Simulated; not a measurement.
Input (PBE0/6-31G*):

Input:
```yaml
crystal:
  periodic: [false, false, false]
  atoms:
    - {symbol: C, position_ang: [2.14659869, 0.21519083, 0.97926990]}
    - {symbol: C, position_ang: [0.90239964, 0.61882214, 0.19424405]}
    - {symbol: C, position_ang: [-0.05203140, -0.55684944, -0.04045634]}
    - {symbol: C, position_ang: [-1.25650228, -0.16885430, -0.85553161]}
    - {symbol: C, position_ang: [-2.49992596, -0.21937369, -0.46588767]}
    - {symbol: H, position_ang: [2.80994526, 1.06720388, 1.13780977]}
    - {symbol: H, position_ang: [1.87941645, -0.18602130, 1.95970553]}
    - {symbol: H, position_ang: [2.71319721, -0.55507597, 0.45045458]}
    - {symbol: H, position_ang: [0.36542525, 1.40924018, 0.72566272]}
    - {symbol: H, position_ang: [1.19589469, 1.04278263, -0.77127991]}
    - {symbol: H, position_ang: [-0.37761605, -0.96927244, 0.91670360]}
    - {symbol: H, position_ang: [0.48851609, -1.35324076, -0.56466928]}
    - {symbol: H, position_ang: [-1.04046280, 0.20599099, -1.86300438]}
    - {symbol: H, position_ang: [-3.47754820, 0.00477947, -0.86121263]}
basis:
  gaussian:
    orbitals: 6-31G*
hamiltonian:
  xc: {name: PBE0}
magnetization: {spin_polarized: true, initial_magnetization: 1}
```

Output:

```
WARN dft: RAYON_NUM_THREADS=12 ignored (pool sized by the plan → 12); use --threads N
Functional definition: PBE0
integrals: 0.05 GiB planned
1008 factors; integrals over basis functions are off by at most 1.1e-3 eV
0.16 GiB of the device are held for the grids
0.41 GiB of device memory are held for the factors and their scratch space
mean field: 0.29 GiB planned
mean field evaluation 1: about -5316.3189 eV, gradient 3.5e1 eV
mean field evaluation 2: about -5315.8587 eV, gradient 3.6e1 eV
mean field evaluation 4: about -5322.4677 eV, gradient 2.0e0 eV
mean field evaluation 8: about -5322.4791 eV, gradient 1.3e-1 eV
mean field evaluation 16: about -5322.4800 eV, gradient 2.7e-4 eV
mean field -5322.47999655 eV, -195.5975321668 hartree, gradient 5.4e-5 eV, S^2 0.765500; 0 other end points of the search recorded, 0 dependent functions left out
reference -5322.48001458 eV, -195.5975328291 hartree; 20, 19 occupied and 73, 74 virtual orbitals, 1008 factors
Total energy: -5322.48001458 eV, -195.5975328291 hartree
```
